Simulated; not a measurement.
Cost and result for the atomization energy of CH$_{5}$AsO$_{2}$Si, SMILES `O[SiH]1CO[AsH]1` (10 atoms, 10 bonds).

Cartesian coordinates in Å:
```
O -0.717 -1.615 1.174
Si -0.152 -0.133 0.736
C 0.822 -0.199 -0.884
O -0.149 0.351 -1.787
As -1.444 1.167 -0.783
H -1.066 -1.727 2.058
H 0.466 0.526 1.924
H 1.124 -1.194 -1.227
H 1.719 0.435 -0.854
H -0.602 2.388 -0.358
```

The species carries charge 0 and has multiplicity 1. Correlated methods include outer-core shells of As, which these sets cover unevenly. Scalar relativity is left out up to krypton. The geometry is a stationary point of PBE0-D4/def2-TZVP. It is one conformer, not always the lowest. Program: an electronic-structure code. All runs use 4 threads of a server CPU on a shared host. Times are those of one run each, without the atoms' runs, and a repeat can differ threefold. Electronic energies, without spin–orbit coupling; frozen cores. CCSD(T)/CBS adds CCSD(T) − MP2 in def2-TZVPP to the MP2 limit, and its time is that of the two runs behind it. T1 = 0.013. With those shells the extrapolation isn't a true limit. B3LYP takes the VWN-RPA correlation (the form of Gaussian; ORCA's B3LYP/G).

CCSD(T)/CBS is a level of theory with its own doubt, some kJ/mol a heavy atom from the limit and from the frozen cores, so smaller differences don't rank the functionals.

| level | functions | wall time |
| --- | --- | --- |
| LDA (SPW92)/def2-TZVPP | 253 | 1.3 s |
| BLYP-D4/def2-TZVPP | 253 | 2.1 s |
| PBE-D4/def2-TZVPP (with forces) | 253 | 2.5 s |
| BHLYP-D4/def2-TZVPP | 253 | 3.4 s |
| CAM-B3LYP-D4/def2-TZVPP | 253 | 3.5 s |
| B3LYP-D4/def2-TZVPP (with forces) | 253 | 4.8 s |
| r2SCAN-D4/def2-TZVPP (with forces) | 253 | 5 s |
| ωB97X-V/def2-TZVPP | 253 | 8 s |
| CCSD(T)/def2-SVP | 117 | 8 s |
| ωB97M-V/def2-TZVPP (with forces) | 253 | 12 s |
| MP2/def2-QZVPP | 480 | 23 s |
| CCSD(T)/def2-TZVPP | 253 | 3.4 min |
| CCSD(T)/CBS(def2) | – | 3.8 min |

(1) What atomization energy does each give, and how far from CCSD(T)/CBS? (An estimate is asked.)

Answers

(1) Computed: 
| level | atomization (kcal/mol) | difference from CCSD(T)/CBS | per bond |
| --- | --- | --- | --- |
| LDA (SPW92)/def2-TZVPP | 976.6 | 142.3 | 14.2 |
| BLYP-D4/def2-TZVPP | 836.8 | 2.5 | 0.2 |
| PBE-D4/def2-TZVPP (with forces) | 852.7 | 18.4 | 1.8 |
| BHLYP-D4/def2-TZVPP | 798.4 | -35.9 | -3.6 |
| CAM-B3LYP-D4/def2-TZVPP | 835.8 | 1.5 | 0.1 |
| B3LYP-D4/def2-TZVPP (with forces) | 832.0 | -2.3 | -0.2 |
| r2SCAN-D4/def2-TZVPP (with forces) | 835.5 | 1.2 | 0.1 |
| ωB97X-V/def2-TZVPP | 840.4 | 6.1 | 0.6 |
| CCSD(T)/def2-SVP | 758.5 | -75.8 | -7.6 |
| ωB97M-V/def2-TZVPP (with forces) | 835.1 | 0.8 | 0.1 |
| MP2/def2-QZVPP | 839.2 | 4.9 | 0.5 |
| CCSD(T)/def2-TZVPP | 806.7 | -27.6 | -2.8 |
| CCSD(T)/CBS(def2) | 834.3 | 0.0 | 0.0 |

From r2SCAN to r2SCAN0 (25 % exact exchange), in def2-TZVPP and without D4, the atomization energy moves by −21.1 kcal/mol: exact exchange takes away binding that semilocal exchange gives to molecules. The D4 term adds +9.9 kcal/mol with B3LYP and +5.1 kcal/mol with PBE0; it sums over pairs of atoms, weighted by their polarisabilities, and B3LYP, whose exchange is more repulsive, gets the larger term. In def2-TZVPP, CCSD(T) changes the Hartree–Fock value by +251.3 kcal/mol (the triples alone add +16.5 kcal/mol) and MP2 changes it by +267.3 kcal/mol; breaking electron pairs costs correlation energy, which Hartree–Fock lacks.

Hardware used for the timed runs behind this: 2 to 4 threads of Arm Neoverse V2 (where recorded). Some machines were shared, and the program was a development build.
